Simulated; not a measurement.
## Si29H34(Cl)2 nanodot, groups spread as far apart as possible (charge 0, multiplicity 1)

Computed with PBE0-D3(BJ)/def2-SVP // PBE-D3(BJ)/def2-SVP.

* **HOMO**: -7.20 eV
* **dipole moment**: 1.36 D
* **LUMO**: -2.04 eV
* **HOMO–LUMO gap**: 5.16 eV
* **total energy**: -9330.1525 Ha

Bonds (Å): Si1–Si2 2.350, Si1–Si3 2.352, Si1–Si4 2.352, Si1–Si5 2.350, Si2–Si6 2.352, Si2–Si8 2.357, Si2–Si11 2.357, Si3–Si7 2.360, Si3–Si9 2.359, Si3–Si12 2.360, Si4–Si10 2.360, Si4–Si14 2.359, Si4–Si15 2.360, Si5–Si13 2.357, Si5–Si16 2.357, Si5–Si17 2.352, Si6–Si18 2.356, Si6–Si20 2.356, Si6–Cl64 2.115, Si7–Si18 2.364, Si7–Si21 2.360, Si7–H30 1.512, Si8–Si19 2.359, Si8–Si22 2.361, Si8–H31 1.510, Si9–Si19 2.361, Si9–Si23 2.361, Si9–H32 1.512, Si10–Si20 2.364, Si10–Si21 2.360, Si10–H33 1.512, Si11–Si24 2.359, Si11–Si25 2.361, Si11–H34 1.510, Si12–Si26 2.360, Si12–Si27 2.364, Si12–H35 1.512, Si13–Si22 2.361, Si13–Si23 2.359, Si13–H36 1.510, Si14–Si24 2.361, Si14–Si28 2.361, Si14–H37 1.512, Si15–Si26 2.360, Si15–Si29 2.364, Si15–H38 1.512, Si16–Si25 2.361, Si16–Si28 2.359, Si16–H39 1.510, Si17–Si27 2.356, Si17–Si29 2.356, Si17–Cl65 2.115, Si18–H40 1.509, Si18–H41 1.502, Si19–H42 1.503, Si19–H43 1.510, Si20–H44 1.509, Si20–H45 1.502, Si21–H46 1.510, Si21–H47 1.504, Si22–H48 1.510, Si22–H49 1.504, Si23–H50 1.510, Si23–H51 1.503, Si24–H52 1.503, Si24–H53 1.510, Si25–H54 1.504, Si25–H55 1.510, Si26–H56 1.504, Si26–H57 1.510, Si27–H58 1.502, Si27–H59 1.509, Si28–H60 1.510, Si28–H61 1.503, Si29–H62 1.502, Si29–H63 1.509. Angles (°): Si2–Si1–Si3 109.7, Si2–Si1–Si4 109.7, Si2–Si1–Si5 108.1, Si3–Si1–Si4 110.1, Si3–Si1–Si5 109.7, Si4–Si1–Si5 109.7, Si1–Si2–Si6 108.2, Si1–Si2–Si8 110.3, Si1–Si2–Si11 110.3, Si6–Si2–Si8 109.2, Si6–Si2–Si11 109.2, Si8–Si2–Si11 109.6, Si1–Si3–Si7 109.2, Si1–Si3–Si9 109.5, Si1–Si3–Si12 109.2, Si7–Si3–Si9 109.7, Si7–Si3–Si12 109.5, Si9–Si3–Si12 109.7, Si1–Si4–Si10 109.2, Si1–Si4–Si14 109.5, Si1–Si4–Si15 109.2, Si10–Si4–Si14 109.7, Si10–Si4–Si15 109.5, Si14–Si4–Si15 109.7, Si1–Si5–Si13 110.3, Si1–Si5–Si16 110.3, Si1–Si5–Si17 108.2, Si13–Si5–Si16 109.6, Si13–Si5–Si17 109.2, Si16–Si5–Si17 109.2, Si2–Si6–Si18 113.6, Si2–Si6–Si20 113.6, Si2–Si6–Cl64 107.0, Si18–Si6–Si20 103.6, Si18–Si6–Cl64 109.4, Si20–Si6–Cl64 109.4, Si3–Si7–Si18 112.5, Si3–Si7–Si21 112.7, Si3–Si7–H30 109.1, Si18–Si7–Si21 103.2, Si18–Si7–H30 109.4, Si21–Si7–H30 109.8, Si2–Si8–Si19 112.6, Si2–Si8–Si22 112.0, Si2–Si8–H31 108.6, Si19–Si8–Si22 103.1, Si19–Si8–H31 110.3, Si22–Si8–H31 110.1, Si3–Si9–Si19 112.6, Si3–Si9–Si23 112.6, Si3–Si9–H32 108.5, Si19–Si9–Si23 103.4, Si19–Si9–H32 109.8, Si23–Si9–H32 109.8, Si4–Si10–Si20 112.5, Si4–Si10–Si21 112.7, Si4–Si10–H33 109.1, Si20–Si10–Si21 103.2, Si20–Si10–H33 109.4, Si21–Si10–H33 109.8, Si2–Si11–Si24 112.6, Si2–Si11–Si25 112.0, Si2–Si11–H34 108.6, Si24–Si11–Si25 103.1, Si24–Si11–H34 110.3, Si25–Si11–H34 110.1, Si3–Si12–Si26 112.7, Si3–Si12–Si27 112.5, Si3–Si12–H35 109.1, Si26–Si12–Si27 103.2, Si26–Si12–H35 109.8, Si27–Si12–H35 109.4, Si5–Si13–Si22 112.0, Si5–Si13–Si23 112.6, Si5–Si13–H36 108.6, Si22–Si13–Si23 103.1, Si22–Si13–H36 110.1, Si23–Si13–H36 110.3, Si4–Si14–Si24 112.6, Si4–Si14–Si28 112.6, Si4–Si14–H37 108.5, Si24–Si14–Si28 103.4, Si24–Si14–H37 109.8, Si28–Si14–H37 109.8, Si4–Si15–Si26 112.7, Si4–Si15–Si29 112.5, Si4–Si15–H38 109.1, Si26–Si15–Si29 103.2, Si26–Si15–H38 109.8, Si29–Si15–H38 109.4, Si5–Si16–Si25 112.0, Si5–Si16–Si28 112.6, Si5–Si16–H39 108.6, Si25–Si16–Si28 103.1, Si25–Si16–H39 110.1, Si28–Si16–H39 110.3, Si5–Si17–Si27 113.6, Si5–Si17–Si29 113.6, Si5–Si17–Cl65 107.0, Si27–Si17–Si29 103.6, Si27–Si17–Cl65 109.4, Si29–Si17–Cl65 109.4, Si6–Si18–Si7 108.1, Si6–Si18–H40 107.1, Si6–Si18–H41 112.2, Si7–Si18–H40 107.8, Si7–Si18–H41 113.2, H40–Si18–H41 108.2, Si8–Si19–Si9 109.1, Si8–Si19–H42 112.6, Si8–Si19–H43 107.4, Si9–Si19–H42 112.5, Si9–Si19–H43 107.2, H42–Si19–H43 107.9, Si6–Si20–Si10 108.1, Si6–Si20–H44 107.1, Si6–Si20–H45 112.2, Si10–Si20–H44 107.8, Si10–Si20–H45 113.2, H44–Si20–H45 108.2, Si7–Si21–Si10 109.2, Si7–Si21–H46 107.3, Si7–Si21–H47 112.5, Si10–Si21–H46 107.3, Si10–Si21–H47 112.5, H46–Si21–H47 107.9, Si8–Si22–Si13 109.3, Si8–Si22–H48 107.2, Si8–Si22–H49 112.5, Si13–Si22–H48 107.2, Si13–Si22–H49 112.5, H48–Si22–H49 107.9, Si9–Si23–Si13 109.1, Si9–Si23–H50 107.2, Si9–Si23–H51 112.5, Si13–Si23–H50 107.4, Si13–Si23–H51 112.6, H50–Si23–H51 107.9, Si11–Si24–Si14 109.1, Si11–Si24–H52 112.6, Si11–Si24–H53 107.4, Si14–Si24–H52 112.5, Si14–Si24–H53 107.2, H52–Si24–H53 107.9, Si11–Si25–Si16 109.3, Si11–Si25–H54 112.5, Si11–Si25–H55 107.2, Si16–Si25–H54 112.5, Si16–Si25–H55 107.2, H54–Si25–H55 107.9, Si12–Si26–Si15 109.2, Si12–Si26–H56 112.5, Si12–Si26–H57 107.3, Si15–Si26–H56 112.5, Si15–Si26–H57 107.3, H56–Si26–H57 107.9, Si12–Si27–Si17 108.1, Si12–Si27–H58 113.2, Si12–Si27–H59 107.8, Si17–Si27–H58 112.2, Si17–Si27–H59 107.1, H58–Si27–H59 108.2, Si14–Si28–Si16 109.1, Si14–Si28–H60 107.2, Si14–Si28–H61 112.5, Si16–Si28–H60 107.4, Si16–Si28–H61 112.6, H60–Si28–H61 107.9, Si15–Si29–Si17 108.1, Si15–Si29–H62 113.2, Si15–Si29–H63 107.8, Si17–Si29–H62 112.2, Si17–Si29–H63 107.1, H62–Si29–H63 108.2.
Charge 0, spin multiplicity 1.
